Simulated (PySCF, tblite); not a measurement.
C3H5Cl3OSi.
Cartesian coordinates in Å at the GFN2-xTB level; atoms count from 1:
```xyz
13
C3H5Cl3OSi angstrom
O     -2.9624   -0.5529    0.8398
C     -2.3169   -0.1607   -0.0916
C     -0.9279   -0.5826   -0.4086
Si     0.2544    0.5481    0.5714
C      2.0387    0.1085   -0.0598
Cl     3.2380    1.0751    0.8142
Cl     2.3918   -1.6094    0.2030
Cl     2.1804    0.4628   -1.7926
H     -2.7225    0.6021   -0.7839
H     -0.7710   -1.6102   -0.0789
H     -0.7331   -0.5057   -1.4765
H      0.2456    0.2630    2.0009
H      0.0804    1.9624    0.2448
```

Theory: B3LYP/def2-SVPD in PySCF (dipole) on a GFN2-xTB geometry, gas phase.

Masses are those of the commonest isotopes; rigid-rotor values at the optimised geometry. The values belong to one conformer with, in the numbering `[O:1]=[CH:2][CH2:3][SiH2:4][C:5]([Cl:6])([Cl:7])[Cl:8]`, O1–C2–C3–Si4 -87°, C2–C3–Si4–C5 -173°.

Task: Give the principal moments of inertia and the rotational constants in MHz.

Result: Ia = 317.98, Ib = 933.37, Ic = 940.84 u·Å²; 505379 MHz·u·Å²/I gives A = 1589, B = 541.5, C = 537.2 MHz.

Task: What kind of rotor is it?

Result: A near-prolate asymmetric top. Ray's parameter κ = (2B − A − C)/(A − C) = -0.992; −1 is the prolate and +1 the oblate limit.

Task: What does the inertial defect say?

Result: Not planar: Δ = Ic − Ia − Ib = -310.51 u·Å². For a rigid frame Δ = −2 Σ m c², so Σ m c² = 155.26 u·Å² lies off the ab plane: 7.31 from hydrogen and 147.95 from heavier atoms. The atom farthest from that plane is 2.01 Å away.

Task: Give the other two planar moments, Paa and Pbb, and the rms extents of the mass along the axes.

Result: Paa = Σ m a² = (Ib + Ic − Ia)/2 = 778.11 and Pbb = Σ m b² = (Ia + Ic − Ib)/2 = 162.73 u·Å². With the mass M = 189.92 u, the rms extents √(P/M) along a, b and c are 2.02, 0.93, 0.90 Å.

Task: Where do the levels up to J = 3 lie, in cm⁻¹?

Result: Above 0(0,0):
J = 1: 1(0,1) 0.0360, 1(1,1) 0.0709, 1(1,0) 0.0711
J = 2: 2(0,2) 0.1079, 2(1,2) 0.1427, 2(1,1) 0.1432, 2(2,1) 0.2480, 2(2,0) 0.2480
J = 3: 3(0,3) 0.2159, 3(1,3) 0.2505, 3(1,2) 0.2513, 3(2,2) 0.3560, 3(2,1) 0.3560, 3(3,1) 0.5311, 3(3,0) 0.5311
The levels of one J sum to (2J + 1)J(J + 1)(A + B + C)/3.

Task: Predict some low-J microwave lines.

Result: The dipole components are |μa| = 0.59 D, |μb| = 1.24 D, |μc| = 0.99 D. Intensities carry the squares of the components, which stand as 0.23 : 1.00 : 0.64 (a : b : c). Some lines, for components of 0.1 D or more:

| type | branch | J(Ka,Kc) | MHz | lower level (cm⁻¹) |
| --- | --- | --- | --- | --- |
| c | Q | 2(1,2) ← 2(0,2) | 1044 | 0.108 |
| b | R | 4(1,3) ← 3(2,2) | 1186 | 0.356 |
| c | R | 1(1,0) ← 0(0,0) | 2131 | 0.000 |
| a | R | 2(1,2) ← 1(1,1) | 2153 | 0.071 |
| c | Q | 2(2,1) ← 2(1,1) | 3144 | 0.143 |
| b | Q | 2(2,0) ← 2(1,1) | 3144 | 0.143 |
| b | Q | 3(2,2) ← 3(1,3) | 3163 | 0.250 |
| a | R | 3(1,3) ← 2(1,2) | 3229 | 0.143 |
| a | R | 3(0,3) ← 2(0,2) | 3236 | 0.108 |
| a | R | 3(2,2) ← 2(2,1) | 3236 | 0.248 |
| a | R | 3(2,1) ← 2(2,0) | 3236 | 0.248 |
| b | R | 4(0,4) ← 3(1,3) | 3277 | 0.250 |
| b | R | 3(1,3) ← 2(0,2) | 4273 | 0.108 |
| a | R | 4(1,4) ← 3(1,3) | 4306 | 0.250 |
| a | R | 4(0,4) ← 3(0,3) | 4314 | 0.216 |
| a | R | 4(2,3) ← 3(2,2) | 4314 | 0.356 |
| a | R | 4(2,2) ← 3(2,1) | 4315 | 0.356 |
| c | Q | 3(3,1) ← 3(2,1) | 5250 | 0.356 |
| c | R | 3(2,1) ← 2(1,1) | 6380 | 0.143 |
| c | R | 3(2,2) ← 2(1,2) | 6392 | 0.143 |
| c | Q | 4(4,1) ← 4(3,1) | 7350 | 0.675 |
| b | Q | 4(4,0) ← 4(3,1) | 7350 | 0.675 |
| b | R | 4(3,2) ← 3(2,1) | 9565 | 0.356 |
| c | R | 4(4,1) ← 3(3,1) | 11665 | 0.531 |

Its GFN2-xTB frequencies are all real (lowest 36 cm⁻¹). Constants of a rigid frame at the computed geometry: no zero-point averaging, no centrifugal distortion. Quadrupole hyperfine structure (35Cl) is left out.

Wall-clock times with 13 atoms in the input: TDDFT B3LYP/def2-SVPD in PySCF, 90 s, on one thread of Arm Neoverse N1. The times give a sense of scale. The hosts were shared, so the times are rough.
